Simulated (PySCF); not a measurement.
Rn⁺: excitation energy

Rn⁺ [Xe] 4f14 5d10 6s2 6p5 (2P) → Rn⁺ [Xe] 4f14 5d10 6s1 6p6 (2S), as a difference of total energies. All numbers are calculated (PySCF 2.14, scalar relativity through the core potential, in def2-TZVPPD with the def2 core potential (60 electrons) (7s6p4d2f, 59 functions)). Correlated levels: valence: 5s2 5p6 5d10 frozen; valence and next inner shell: nothing frozen outside the core potential. The calculations carry no spin-orbit coupling.

| method | excitation energy (cm⁻¹) |
| --- | --- |
| UHF | 138680 |
| LDA | 119330 |
| PBE | 118980 |
| PBE0 | 124160 |
| r2SCAN | 122400 |
| BP86 | 118950 |
| r2SCAN0 | 126650 |
| MP2 (valence) | 123560 |
| SCS-MP2 (valence) | 121600 |
| MP2 (valence and next inner shell) | 117640 |
| SCS-MP2 (valence and next inner shell) | 116500 |

Task: Estimate what revPBE gives.

Result: 119060 cm⁻¹, closest to PBE among the rows shown.

Task: Estimate what PW91 gives.

Result: 119010 cm⁻¹, closest to PBE among the rows shown.
